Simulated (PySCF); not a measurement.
# Two-component Hartree-Fock for Ac⁷⁷⁺ (actinium, charge +77)

Start: [Ne] 3s2. Calculated with PySCF 2.14 in an uncontracted even-tempered set (17 s from 11 bohr⁻², ratio 2.6; 14 p from 14 bohr⁻², ratio 2.6; 6 d from 14 bohr⁻², ratio 2.8; 4 f from 190 bohr⁻², ratio 2.8): generalised Hartree-Fock with the X2C-1e Hamiltonian and a Gaussian nucleus; spin-orbit coupling (SO) screened by Boettger's factors.

```
spinor shell  electrons  ε, screened SO (eV)  weight of nominal j (screened SO)  rms radius, screened SO (bohr)
       1s1/2          2            -114890.4                              1.000                          0.0161
       2s1/2          2             -27093.8                              1.000                          0.0640
       2p1/2          2             -26419.7                              1.000                          0.0537
       2p3/2          4             -23077.5                              1.000                          0.0624
       3s1/2          2             -11037.9                              1.000                           0.154
```

```
   quantity   screened SO
E (hartree)  -17622.84018
        M_J             0
       ⟨J²⟩         0.000
       ⟨L²⟩         0.082
       ⟨S²⟩         0.082
```

Breit and QED terms are absent; they matter most for the inner s and p1/2 levels.

Densities and radii are taken from the X2C orbitals without a picture-change correction, which distorts them close to the nucleus.
